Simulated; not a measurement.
Gas-phase electronic energies from the program, PBE0-D4/def2-TZVP geometries. CCSD(T)/CBS is the MP2 limit (def2-TZVPP, def2-QZVPP) plus CCSD(T) − MP2 in def2-TZVPP, frozen cores. DFT in def2-TZVPP. B3LYP here is the variant with VWN-RPA as its local correlation; programs differ in this. Each species was taken in one conformer, which may not be the lowest.

`FC[NH][AlH][SH]` + `CC[SiH2]C` → `C[CH2][AlH][SH]` + `C[SiH2]NCF`  (redistribution)

| level | ΔE (kJ/mol) | difference from CCSD(T)/CBS |
| --- | --- | --- |
| PBE-D4 | 41.2 | -1.6 |
| r2SCAN-D4 | 43.2 | 0.4 |
| PBE0-D4 | 41.5 | -1.3 |
| B3LYP-D4 | 41.9 | -0.9 |
| ωB97X-V | 42.2 | -0.6 |
| ωB97M-V | 40.8 | -2.0 |
| B2PLYP | 44.0 | 1.2 |
| PBE | 42.2 | -0.6 |
| r2SCAN | 43.4 | 0.6 |
| PBE0 | 42.5 | -0.3 |
| B3LYP | 43.5 | 0.7 |
| HF/def2-TZVPP | 44.5 | 1.7 |
| MP2/def2-TZVPP | 44.3 | 1.5 |
| SCS-MP2/def2-TZVPP | 44.7 | 1.9 |
| CCSD/def2-TZVPP | 44.6 | 1.8 |
| CCSD(T)/def2-TZVPP | 44.3 | 1.5 |
| HF/def2-QZVPP | 44.4 | 1.6 |
| MP2/def2-QZVPP | 43.4 | 0.6 |
| SCS-MP2/def2-QZVPP | 44.0 | 1.2 |
| HF/CBS(def2) | 44.4 | 1.6 |
| MP2/CBS(def2) | 42.9 | 0.1 |
| CCSD/CBS(def2) | 43.2 | 0.4 |
| CCSD(T)/CBS | 42.8 | 0 |

Largest T1 diagnostic among the species: 0.012.

CCSD(T)/CBS has its own doubt, a few kJ/mol and more with outer-core shells, so smaller differences from it don't rank the levels.

Wall times of runs on species here (10 to 14 atoms): PBE-D4/def2-TZVPP single point (4 runs), 1.8 to 7 s each; r2SCAN-D4/def2-TZVPP single point (4 runs), 2.8 to 14 s each; MP2/def2-QZVPP single point (4 runs), 18 to 55 s each; PBE0-D4/def2-TZVP vibrational analysis (2 runs), 1.9 to 6.4 min each. They ran on 2 to 4 threads of Arm Neoverse V1 or Intel Xeon Platinum 8488C (where recorded). Some hosts were shared, and the program was a development build.
